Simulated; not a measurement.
All-electron atom: Os2+ in [Xe] 4f14 5d5 6d1 (not the ground configuration).

All-electron calculation, scalar-relativistic Kohn-Sham, PBE, spin-polarised, spherical densities, point nucleus; open shells are filled with parallel spins first (spin-orbit coupling, left out, can overturn this in heavy ions). Program: a radial shooting solver on a logarithmic mesh with Libxc functionals.

Energy parts (hartree):
| part | energy |
|---|---|
| total | -17252.4139 |
| kinetic | 19126.9865 |
| electron-nucleus | -42698.0550 |
| Hartree | 6656.2672 |
| exchange-correlation | -337.6126 |

Orbitals (lengths in bohr, moments of r in powers of bohr; <r^-3> diverges for s and p1/2; r(max) is where P^2 peaks):
orbital  occ.  eigenvalue (hartree)       <r^4>   r(max)  <r^-3>
1s up       1             -2715.964   5.117e-07  0.01102       -
1s down     1             -2715.964   5.117e-07  0.01102       -
2s up       1             -473.7429  0.00007619  0.06338       -
2s down     1             -473.7312  0.00007619  0.06338       -
2p up       3             -412.5724  0.00006063  0.05219   21900
2p down     3             -412.5630  0.00006063  0.05219   21900
3s up       1             -110.9274    0.002781   0.1787       -
3s down     1             -110.9237    0.002781   0.1787       -
3p up       3             -92.97027    0.003018   0.1774    4936
3p down     3             -92.96600    0.003018   0.1774    4936
3d up       5             -72.92898    0.002326   0.1444   625.9
3d down     5             -72.92093    0.002326   0.1445   625.8
4s up       1             -24.11443     0.06411   0.4047       -
4s down     1             -24.10358     0.06410   0.4048       -
4p up       3             -18.22545     0.08563   0.4251    1163
4p down     3             -18.21543     0.08553   0.4252    1162
4d up       5             -10.91970      0.1230   0.4346   127.2
4d down     5             -10.90792      0.1224   0.4346   127.3
4f up       7              -2.80596      0.3271   0.4057   22.87
4f down     7              -2.78493      0.3096   0.4055   23.04
5s up       1              -4.28975       1.889   0.9155       -
5s down     1              -4.19364       1.827   0.9102       -
5p up       3              -2.79788       3.534    1.033   179.6
5p down     3              -2.67427       3.432    1.024   185.9
5d up       5              -1.11017       15.15    1.328   11.14
5d down     0              -0.96328       15.80    1.314   11.30
6d up       1              -0.34173       891.3    4.353   1.282

The highest occupied level is 6d up at -9.299 eV. The configuration is held as typed, so some empty levels lie below it. Summed over all electrons, <r^2> = 61.98 bohr^2, which gives a Langevin (diamagnetic) susceptibility term of -49.1 x 10^-6 cm^3/mol. The density falls to 0.001 e/bohr^3 at r = 4.74 bohr. Spin moment in Bohr magnetons: 6.

The calculation behind this took 0.44 s (wall time) on one thread (processor not recorded).
